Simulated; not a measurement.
Reactions of H$_{4}$SiTe, SMILES `[SiH3][TeH]`.

Program: an electronic-structure code. Geometries: PBE0-D4/def2-TZVP. ΔE: electronic, gas phase. CCSD(T)/CBS adds triple-zeta CCSD(T) − MP2 to the extrapolated MP2 energy (def2 sets, frozen cores). This one scheme is used for every species, atoms too. DFT in def2-TZVPP. No spin–orbit coupling; open shells (•) take unrestricted orbitals. Elements past krypton have def2 core potentials. For As, Br, Te outer-core shells are correlated without core-valence functions, so the limit isn't a true one: a few kJ/mol of doubt a bond, and 10 to 20 or more in all where bonds break to atoms. Scalar relativity is left out up to krypton. One conformer a species, not always the lowest.

```tsv
reaction	CCSD/CBS(def2) (kcal/mol)	PBE-D4 (kcal/mol)
`[SiH3][TeH]` + `[CH3][ZnH]` → `[CH3][Zn][TeH]` + SiH₄	-18.7	-15.1
`[SiH3][TeH]` + `CB(O)F` → `CB(F)O[SiH3]` + H₂Te	-6.5	-2.2
`[SiH3][TeH]` → H₂Te + `[SiH2]`	69.7	71.6
`[SiH3][TeH]` + `O[SiH](Br)O[SiH3]` → `[SiH3]O[SiH](Br)O[SiH3]` + H₂Te	-11.5	-7.1
`[SiH3][TeH]` + `CO[AsH2]` → `CO[AsH][SiH3]` + H₂Te	10.6	9.1
`[SiH3][TeH]` + `O=C[SiH2]BO` → `O=C[Te][SiH3]` + `OB[SiH3]`	1.8	-2.6
`[SiH3][TeH]` → H• + `[SiH3][Te]`•	74.6	72.2
`[SiH3][TeH]` + `B1C[SiH2]1` → `[SiH3][SiH]1BC1` + H₂Te	11.9	8.9
`[SiH3][TeH]` + `O=CO` → `O=C(O)[TeH]` + SiH₄	20.2	16.9
`[SiH3][TeH]` + `NCN` → `NCN[SiH3]` + H₂Te	3.4	5.3
```

Q: Give the CCSD(T)/CBS values in the same order. (Estimate.)

A: The calculation gave: -18.3, -5.8, 70.8, -10.8, 10.5, 0.8, 75.8, 11.5, 19.2, 3.7 kcal/mol.

Largest T1 diagnostic: 0.017, for `O=C[SiH2]BO`.

Wall times of runs on species here (3 to 13 atoms): PBE-D4/def2-TZVPP single point (22 runs), 0.3 to 6.5 s each on 2 to 4 threads, plus one NVIDIA H100 GPU for one of the runs; PBE0-D4/def2-TZVP vibrational analysis (18 runs), 0.9 s to 13 min each on 2 to 4 threads. They ran on various AMD EPYC, Arm Neoverse and Intel Xeon processors (where recorded). Some hosts and some GPUs were shared, so the times are rough. The program was a development build.
